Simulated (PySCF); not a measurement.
H2B, charge +1, singlet, geometry from GFN2-xTB (a state made from the parent by changing its charge); PySCF with CCSD(T)/STO-3G.

PySCF was given this input:
```python
from pyscf import gto, scf, cc

mol = gto.Mole()
mol.atom = '''
    B     0.00000000    0.00000000    0.00000000
    H    -0.00000000   -0.00000000   -1.17535462
    H     0.00000000    0.00000000    1.17535462
'''
mol.basis = 'sto-3g'
mol.charge = 1
mol.verbose = 4
mol.build()

mf = scf.RHF(mol)
mf.kernel()

mycc = cc.CCSD(mf)
mycc.diis_space = 3
mycc.kernel()
et = mycc.ccsd_t()
print('E(CCSD(T)) = %.10f' % (mycc.e_tot + et))
mf.analyze()
```

Q: Write the output that PySCF gives for this input, abridged.

A: 
```
PySCF version 2.14.0

[INPUT] verbose = 4
[INPUT] num. atoms = 3
[INPUT] num. electrons = 6
[INPUT] charge = 1
[INPUT] spin (= nelec alpha-beta = 2S) = 0
[INPUT] symmetry False subgroup None
[INPUT] Mole.unit = angstrom
[INPUT] Symbol           X                Y                Z      unit          X                Y                Z       unit  Magmom
[INPUT]  1 B      0.000000000000   0.000000000000   0.000000000000 AA    0.000000000000   0.000000000000   0.000000000000 Bohr   0.0
[INPUT]  2 H      0.000000000000   0.000000000000  -1.175354620000 AA    0.000000000000   0.000000000000  -2.221098331042 Bohr   0.0
[INPUT]  3 H      0.000000000000   0.000000000000   1.175354620000 AA    0.000000000000   0.000000000000   2.221098331042 Bohr   0.0

nuclear repulsion = 4.72739088281288
number of shells = 5
number of NR pGTOs = 21
number of NR cGTOs = 7
basis = sto-3g
ecp = {}

******** <class 'pyscf.scf.hf.RHF'> ********
method = RHF
initial guess = minao
damping factor = 0
level_shift factor = 0
DIIS = <class 'pyscf.scf.diis.CDIIS'>
diis_start_cycle = 1
diis_space = 8
diis_damp = 0
SCF conv_tol = 1e-09
SCF conv_tol_grad = None
SCF max_cycles = 50
direct_scf = True
direct_scf_tol = 1e-13
Set gradient conv threshold to 3.16228e-05
Initial guess from minao.
init E= -25.1327122517072
  HOMO = -0.374365162896177  LUMO = 0.157605935998653  gap/eV = 14.47567
cycle= 1 E= -25.1439652964305  delta_E= -0.0113  |g|= 0.272  |ddm|= 1.63
  HOMO = -0.908719775604657  LUMO = -0.222621810941534  gap/eV = 18.66968
cycle= 2 E= -25.1732992778724  delta_E= -0.0293  |g|= 0.0446  |ddm|= 0.403
  HOMO = -0.906566362687537  LUMO = -0.179603018747657  gap/eV = 19.78168
cycle= 3 E= -25.1742509064531  delta_E= -0.000952  |g|= 0.00651  |ddm|= 0.08
  HOMO = -0.907795526848372  LUMO = -0.182160853309773  gap/eV = 19.74553
cycle= 4 E= -25.1742741186018  delta_E= -2.32e-05  |g|= 0.00011  |ddm|= 0.0149
  HOMO = -0.907888935167054  LUMO = -0.182213755947449  gap/eV = 19.74663
cycle= 5 E= -25.1742741222667  delta_E= -3.66e-09  |g|= 1e-06  |ddm|= 0.000176
  HOMO = -0.907883695079269  LUMO = -0.182213124561763  gap/eV = 19.74650
cycle= 6 E= -25.174274122267  delta_E= -2.77e-13  |g|= 9.94e-10  |ddm|= 1.45e-06
  HOMO = -0.907883699653596  LUMO = -0.182213124977737  gap/eV = 19.74650
Extra cycle  E= -25.174274122267  delta_E= 1.78e-14  |g|= 1.93e-10  |ddm|= 1.28e-09
converged SCF energy = -25.174274122267

******** <class 'pyscf.cc.ccsd.CCSD'> ********
CC2 = 0
CCSD nocc = 3, nmo = 7
max_cycle = 50
direct = 0
conv_tol = 1e-07
conv_tol_normt = 1e-05
diis_space = 3
diis_start_cycle = 0
diis_start_energy_diff = 1e+09
Init t2, MP2 energy = -25.2017914677532  E_corr(MP2) -0.0275173454862564
Init E_corr(CCSD) = -0.0275173454862564
cycle = 1  E_corr(CCSD) = -0.0358733997692527  dE = -0.00835605428  norm(t1,t2) = 0.0329726
cycle = 2  E_corr(CCSD) = -0.0385850882857274  dE = -0.00271168852  norm(t1,t2) = 0.012626
cycle = 3  E_corr(CCSD) = -0.0401601928953419  dE = -0.00157510461  norm(t1,t2) = 0.00570106
cycle = 4  E_corr(CCSD) = -0.0401282686629524  dE = 3.19242324e-05  norm(t1,t2) = 0.00123871
cycle = 5  E_corr(CCSD) = -0.0401279856146671  dE = 2.83048285e-07  norm(t1,t2) = 9.74294e-05
cycle = 6  E_corr(CCSD) = -0.0401272794695685  dE = 7.06145099e-07  norm(t1,t2) = 3.64528e-05
cycle = 7  E_corr(CCSD) = -0.0401270300797773  dE = 2.49389791e-07  norm(t1,t2) = 3.38398e-06
cycle = 8  E_corr(CCSD) = -0.0401270065768329  dE = 2.35029445e-08  norm(t1,t2) = 1.06369e-06
CCSD converged
E(CCSD) = -25.2144011288438  E_corr = -0.04012700657683287
CCSD(T) correction = -0.000262464066141411
E(CCSD(T)) = -25.2146635929
**** SCF Summaries ****
Total Energy =                         -25.174274122266969
Nuclear Repulsion Energy =               4.727390882812884
One-electron Energy =                  -40.067829489660539
Two-electron Energy =                   10.166164484580687
Two-electron Coulomb Energy =           14.426324012841231
DFT Exchange-Correlation Energy =       -4.260159528260544
HOMO-LUMO gap [eV] =                    19.746502130860023
**** MO energy ****
MO #1   energy= -7.95354571550973  occ= 2
MO #2   energy= -1.00632084497891  occ= 2
MO #3   energy= -0.907883699653596 occ= 2
MO #4   energy= -0.182213124977737 occ= 0
MO #5   energy= -0.182213124977737 occ= 0
MO #6   energy= 0.128964202821436  occ= 0
MO #7   energy= 0.546735313786411  occ= 0
 ** Mulliken pop on meta-lowdin orthogonal AOs  **
 ** Mulliken pop  **
pop of  0 B 1s            1.99972
pop of  0 B 2s            1.13196
pop of  0 B 2px           0.00000
pop of  0 B 2py           0.00000
pop of  0 B 2pz           1.07836
pop of  1 H 1s            0.89498
pop of  2 H 1s            0.89498
 ** Mulliken atomic charges  **
charge of    0B =      0.78995
charge of    1H =      0.10502
charge of    2H =      0.10502

WARN: System has nonzero charge 1; the dipole moment is origin-dependent.
Location of origin: [0. 0. 0.]

Dipole moment(X, Y, Z, Debye):  0.00000,  0.00000,  0.00000
```
